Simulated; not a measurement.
Species: Og. Configuration: [Rn] 5f14 6d10 7s2 7p5 7d1 (a chosen configuration; the ground configuration is not known). Method: Dirac Kohn-Sham, PBE, spin-unpolarised, spherical densities, finite nucleus; open shells are shared between the two j in proportion to 2j + 1; Fermi nuclear charge, rms radius 6.14 fm (estimated from 0.836 A^(1/3) + 0.57 fm); computed with a radial shooting solver on a logarithmic mesh with Libxc functionals.

X-ray form factor f0, the Fourier transform of the density (f0(0) = 118):

sin(theta)/lambda (1/angstrom),f0 (electrons)
0.05,115.797
0.1,111.511
0.15,106.224
0.2,100.648
0.25,95.223
0.3,90.108
0.4,80.932
0.5,73.091
0.6,66.407
0.8,55.735
1,47.723
1.25,40.367
1.5,35.002
2,27.210

Time and hardware: the run behind this took 0.31 s on one thread (processor not recorded).
